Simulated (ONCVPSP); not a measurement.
## Ac: ONCV pseudisation with PBE, scalar-relativistic reference atom.

The input file (ONCVPSP 4.0.1):

```
# ATOM AND REFERENCE CONFIGURATION
# atsym  z   nc   nv     iexc    psfile
  Ac 89.00   13    5        4      upf
#
#   n    l    f
    1    0    2.00
    2    0    2.00
    2    1    6.00
    3    0    2.00
    3    1    6.00
    3    2   10.00
    4    0    2.00
    4    1    6.00
    4    2   10.00
    4    3   14.00
    5    0    2.00
    5    1    6.00
    5    2   10.00
    6    0    2.00
    6    1    6.00
    6    2    1.00
    7    0    1.50
    7    1    0.50
#
# PSEUDOPOTENTIAL AND OPTIMIZATION
# lmax
    3
#
#   l,   rc,      ep,       ncon, nbas, qcut
    0    2.45    0.00    4    7    5.40
    1    2.85    0.00    4    9    4.20
    2    3.10    0.00    4    7    2.60
    3    3.10    0.23    5    9    4.20
#
# LOCAL POTENTIAL
# lloc, lpopt,  rc(5),   dvloc0
    4    5    1.85    3.00
#
# VANDERBILT-KLEINMAN-BYLANDER PROJECTORs
# l, nproj, debl
    0    2    1.50
    1    2    3.90
    2    2    2.70
    3    2    2.00
#
# MODEL CORE CHARGE
# icmod, fcfact, rcfact
    0    0.00    0.00
#
# LOG DERIVATIVE ANALYSIS
# epsh1, epsh2, depsh
   -3.00    5.00    0.02
#
# OUTPUT GRID
# rlmax, drl
    6.00    0.01
#
# TEST CONFIGURATIONS
# ncnf
    4
# nvcnf
#   n    l    f
    5
    6    0    2.00
    6    1    6.00
    6    2    1.00
    7    0    2.00
    7    1    0.00
#
    5
    6    0    2.00
    6    1    6.00
    6    2    1.00
    7    0    1.00
    7    1    0.00
#
    5
    6    0    2.00
    6    1    6.00
    6    2    1.00
    7    0    0.00
    7    1    0.00
#
    5
    6    0    2.00
    6    1    6.00
    6    2    2.00
    7    0    1.00
    7    1    0.00
#
```

Command:

```bash
oncvpsp.x < Ac.dat > Ac.out
```

The program printed (shortened: citation, most of the input echo, consistency checks and plot data are left out):

```
ONCVPSP  (Optimized Norm-Conservinng Vanderbilt PSeudopotential)
scalar-relativistic version 4.0.1

#   n    l    f        energy (Ha)
    1    0    2.00    -3.9367847E+03
    2    0    2.00    -7.2677164E+02
    2    1    6.00    -6.0998791E+02
    3    0    2.00    -1.8125200E+02
    3    1    6.00    -1.4856343E+02
    3    2   10.00    -1.1883601E+02
    4    0    2.00    -4.5056308E+01
    4    1    6.00    -3.4370199E+01
    4    2   10.00    -2.3149353E+01
    4    3   14.00    -1.1077759E+01
    5    0    2.00    -9.6821151E+00
    5    1    6.00    -6.4609441E+00
    5    2   10.00    -2.9694876E+00
    6    0    2.00    -1.5162744E+00
    6    1    6.00    -7.6357924E-01
    6    2    1.00    -1.0067643E-01
    7    0    1.50    -1.5934324E-01
    7    1    0.50    -5.4896485E-02

Reference configufation results
  iterations    25
  all-electron total energy (Ha)   -2.57038252D+04

Begin loop to  construct optimized pseudo wave functions
and semi-local pseudopoentials for all angular momenta

Calculating optimized projector #   1

 for l=   0

    Fraction of norm inside rc  0.938958
    Optimizing pswf for qcut=   5.39 a_B^-1,  ecut=  14.55 Ha
    Residual kinetic energy error=  5.70D-07 Ha

    Energy error per electron        Cutoff
         Ha          eV             Ha
         0.01000     0.27211        7.31
         0.00100     0.02721        9.66
         0.00010     0.00272       11.36
         0.00001     0.00027       12.96

Calculating optimized projector #   2

 for l=   0

    Fraction of norm inside rc  0.069700
    Optimizing pswf for qcut=   5.39 a_B^-1,  ecut=  14.55 Ha
    Residual kinetic energy error=  9.35D-07 Ha

    Energy error per electron        Cutoff
         Ha          eV             Ha
         0.01000     0.27211        6.12
         0.00100     0.02721        9.03
         0.00010     0.00272       11.18
         0.00001     0.00027       13.02

Calculating optimized projector #   1

 for l=   1

    Fraction of norm inside rc  0.903690
    Optimizing pswf for qcut=   4.19 a_B^-1,  ecut=   8.79 Ha
    Residual kinetic energy error=  5.90D-06 Ha

    Energy error per electron        Cutoff
         Ha          eV             Ha
         0.01000     0.27211        2.89
         0.00100     0.02721        3.88
         0.00010     0.00272        6.50
         0.00001     0.00027        8.76

Calculating optimized projector #   2

 for l=   1

    Fraction of norm inside rc  0.037841
    Optimizing pswf for qcut=   4.19 a_B^-1,  ecut=   8.79 Ha
    Residual kinetic energy error=  3.50D-06 Ha

    Energy error per electron        Cutoff
         Ha          eV             Ha
         0.01000     0.27211        2.06
         0.00100     0.02721        3.16
         0.00010     0.00272        4.90
         0.00001     0.00027        8.00

   Wellstate for l =  2  n =  9
     eigenvalue =   2.5993
     asymptotic potential =   3.0993
     half-point radius =  5.2856

Calculating optimized projector #   1

 for l=   2

    Fraction of norm inside rc  0.474820
    Optimizing pswf for qcut=   2.59 a_B^-1,  ecut=   3.36 Ha
    Residual kinetic energy error=  2.23D-03 Ha

    Energy error per electron        Cutoff
         Ha          eV             Ha
         0.01000     0.27211        2.60
         0.00100     0.02721        3.93
         0.00010     0.00272       11.09
         0.00001     0.00027       16.30

Calculating optimized projector #   2

 for l=   2

    Fraction of norm inside rc  0.212309
    Optimizing pswf for qcut=   2.59 a_B^-1,  ecut=   3.36 Ha
    Residual kinetic energy error=  4.65D-01 Ha

    Energy error per electron        Cutoff
         Ha          eV             Ha
         0.01000     0.27211        5.19
         0.00100     0.02721        7.03
         0.00010     0.00272       13.85
         0.00001     0.00027       21.49

WARNING wellstate: localized bound state found for n= 5 l= 3
WARNING this state with energy -0.02142180
WARNING will be used for the first projector

   Wellstate for l =  3  n =  8
     eigenvalue =   1.9786
     asymptotic potential =   2.4786
     half-point radius =  5.6125

Calculating optimized projector #   1

 for l=   3

    Fraction of norm inside rc  0.839302
    Optimizing pswf for qcut=   4.21 a_B^-1,  ecut=   8.85 Ha
    Residual kinetic energy error=  9.86D-03 Ha

    Energy error per electron        Cutoff
         Ha          eV             Ha
         0.01000     0.27211        9.28
         0.00100     0.02721       29.45
         0.00010     0.00272       35.13
         0.00001     0.00027       69.56

Calculating optimized projector #   2

 for l=   3

    Fraction of norm inside rc  0.228998
    Optimizing pswf for qcut=   4.21 a_B^-1,  ecut=   8.85 Ha
    Residual kinetic energy error=  1.43D-01 Ha

    Energy error per electron        Cutoff
         Ha          eV             Ha
         0.01000     0.27211       29.79
         0.00100     0.02721       41.82
         0.00010     0.00272       46.30
         0.00001     0.00027       53.23

Construct Vanderbilt / Kleinmman-Bylander projectors

B matrix Hermiticity error, ll=   0
   1   2    1.1491E-04

  Orthonormal projector coefficients  5.1426E+00  2.8811E-01

B matrix Hermiticity error, ll=   1
   1   2    3.1970E-05

  Orthonormal projector coefficients  1.9765E+00  4.4589E-01

B matrix Hermiticity error, ll=   2
   1   2    1.0306E-04

  Orthonormal projector coefficients  1.9653E+00  4.5281E-01

B matrix Hermiticity error, ll=   3
   1   2    1.5193E-04

  Orthonormal projector coefficients -4.0799E+00 -1.6065E+00

Pseudoatom total energy  -29.732942

Diagnostic tests using Vanderbilt-Kleinman-Bylander pseudopotentials
  1 or more projectors used as specified by nproj input data

   l    rcore       rmatch      e in        delta e   norm test  slope test

   0   2.4535569   2.5280522  -1.5162744   0.0000014   1.0001094   1.0001064
   0   2.4535569   2.5280522  -0.1593432   0.0000016   1.0000304   1.0000237

   1   2.8664452   2.9534767  -0.7635792  -0.0000002   1.0000782   1.0000801
   1   2.8664452   2.9534767  -0.0548965   0.0000006   1.0000205   1.0000181

   2   3.1168462   3.2114804  -0.1006764   0.0000001   1.0000150   1.0000170
   2   3.1168462   3.2114804   2.5993236   0.0000142   1.0001339   1.0001339

   3   3.1168462   3.2114804  -0.0214218   0.0000001   1.0000925   1.0000896
   3   3.1168462   3.2114804   1.9785782  -0.0000002   1.0000966   1.0000966

 Testing for bound ghosts
   n   l    E NL Schr. Eq   E Basis Diag.   E Cutoff

   1   0       -1.516273       -1.516262     31.64
   2   0       -0.159342       -0.141396     31.64

   2   1       -0.763579       -0.763578     48.29
   3   1       -0.054896       -0.024832     48.29

   3   2       -0.100676       -0.099197     26.50

   4   3       -0.021422       -0.020824     50.84

 Testing for highly-localized positive-energy ghosts
       l    <radius>/rc     E Basis Diag.   E Cutoff

       0        0.796848        5.028821     31.64  WARNING - GHOST(+)

Test configuration 0

   n   l     f        eae           eps        diff
   1   0  2.0000-3936.78469859
   2   0  2.0000 -726.77164281
   2   1  6.0000 -609.98791171
   3   0  2.0000 -181.25200165
   3   1  6.0000 -148.56343289
   3   2 10.0000 -118.83600900
   4   0  2.0000  -45.05630800
   4   1  6.0000  -34.37019934
   4   2 10.0000  -23.14935276
   4   3 14.0000  -11.07775852
   5   0  2.0000   -9.68211505
   5   1  6.0000   -6.46094409
   5   2 10.0000   -2.96948762
   6   0  2.0000   -1.51627439   -1.51627299    1.40D-06
   6   1  6.0000   -0.76357924   -0.76357939   -1.56D-07
   6   2  1.0000   -0.10067643   -0.10067628    1.49D-07
   7   0  1.5000   -0.15934324   -0.15934160    1.65D-06
   7   1  0.5000   -0.05489648   -0.05489587    6.16D-07

    Total energies and differences
      AE_ref= -2.57038252D+04  AE_tst= -2.57038252D+04  dif=  0.00D+00
      PS_ref= -2.97329424D+01  PS_tst= -2.97329424D+01  dif= -2.84D-14
      PSP excitation error=  2.84D-14

Test configuration 1

   n   l     f        eae           eps        diff
   1   0  2.0000-3936.75964276
   2   0  2.0000 -726.74668647
   2   1  6.0000 -609.96296862
   3   0  2.0000 -181.22699204
   3   1  6.0000 -148.53842503
   3   2 10.0000 -118.81100840
   4   0  2.0000  -45.03128508
   4   1  6.0000  -34.34518221
   4   2 10.0000  -23.12434158
   4   3 14.0000  -11.05274549
   5   0  2.0000   -9.65715540
   5   1  6.0000   -6.43603385
   5   2 10.0000   -2.94468589
   6   0  2.0000   -1.49158693   -1.49158207    4.86D-06
   6   1  6.0000   -0.73944880   -0.73950910   -6.03D-05
   6   2  1.0000   -0.08277037   -0.08278699   -1.66D-05
   7   0  2.0000   -0.14497874   -0.14497504    3.70D-06

    Total energies and differences
      AE_ref= -2.57038252D+04  AE_tst= -2.57038766D+04  dif= -5.14D-02
      PS_ref= -2.97329424D+01  PS_tst= -2.97843945D+01  dif= -5.15D-02
      PSP excitation error=  5.28D-06

Test configuration 2

   n   l     f        eae           eps        diff
   1   0  2.0000-3936.97444227
   2   0  2.0000 -726.96091656
   2   1  6.0000 -610.17719622
   3   0  2.0000 -181.44124361
   3   1  6.0000 -148.75267554
   3   2 10.0000 -119.02522792
   4   0  2.0000  -45.24551349
   4   1  6.0000  -34.55939204
   4   2 10.0000  -23.33852785
   4   3 14.0000  -11.26693063
   5   0  2.0000   -9.87109469
   5   1  6.0000   -6.64983989
   5   2 10.0000   -3.15813610
   6   0  2.0000   -1.70407783   -1.70436031   -2.82D-04
   6   1  6.0000   -0.95085297   -0.95097505   -1.22D-04
   6   2  1.0000   -0.27369279   -0.27362114    7.16D-05
   7   0  1.0000   -0.31870128   -0.31871010   -8.83D-06

    Total energies and differences
      AE_ref= -2.57038252D+04  AE_tst= -2.57036466D+04  dif=  1.79D-01
      PS_ref= -2.97329424D+01  PS_tst= -2.95542890D+01  dif=  1.79D-01
      PSP excitation error= -6.60D-05

Test configuration 3

   n   l     f        eae           eps        diff
   1   0  2.0000-3937.22573634
   2   0  2.0000 -727.21147405
   2   1  6.0000 -610.42774363
   3   0  2.0000 -181.69177052
   3   1  6.0000 -149.00319744
   3   2 10.0000 -119.27572272
   4   0  2.0000  -45.49592035
   4   1  6.0000  -34.80975974
   4   2 10.0000  -23.58885545
   4   3 14.0000  -11.51725124
   5   0  2.0000  -10.12084807
   5   1  6.0000   -6.89931924
   5   2 10.0000   -3.40697541
   6   0  2.0000   -1.95050922   -1.95101658   -5.07D-04
   6   1  6.0000   -1.19388860   -1.19398458   -9.60D-05
   6   2  1.0000   -0.49092224   -0.49061621    3.06D-04

    Total energies and differences
      AE_ref= -2.57038252D+04  AE_tst= -2.57032332D+04  dif=  5.92D-01
      PS_ref= -2.97329424D+01  PS_tst= -2.91407690D+01  dif=  5.92D-01
      PSP excitation error= -1.62D-04

Test configuration 4

   n   l     f        eae           eps        diff
   1   0  2.0000-3936.73076921
   2   0  2.0000 -726.71617107
   2   1  6.0000 -609.93247855
   3   0  2.0000 -181.19667910
   3   1  6.0000 -148.50812167
   3   2 10.0000 -118.78057672
   4   0  2.0000  -45.00117294
   4   1  6.0000  -34.31506666
   4   2 10.0000  -23.09419061
   4   3 14.0000  -11.02260776
   5   0  2.0000   -9.62712304
   5   1  6.0000   -6.40597809
   5   2 10.0000   -2.91426439
   6   0  2.0000   -1.46144716   -1.46277703   -1.33D-03
   6   1  6.0000   -0.71284401   -0.71342226   -5.78D-04
   6   2  2.0000   -0.06768698   -0.06760970    7.73D-05
   7   0  1.0000   -0.13379404   -0.13390539   -1.11D-04

    Total energies and differences
      AE_ref= -2.57038252D+04  AE_tst= -2.57038125D+04  dif=  1.27D-02
      PS_ref= -2.97329424D+01  PS_tst= -2.97200465D+01  dif=  1.29D-02
      PSP excitation error= -2.10D-04
```

The run took about 5.8 s on one core of a shared server CPU.
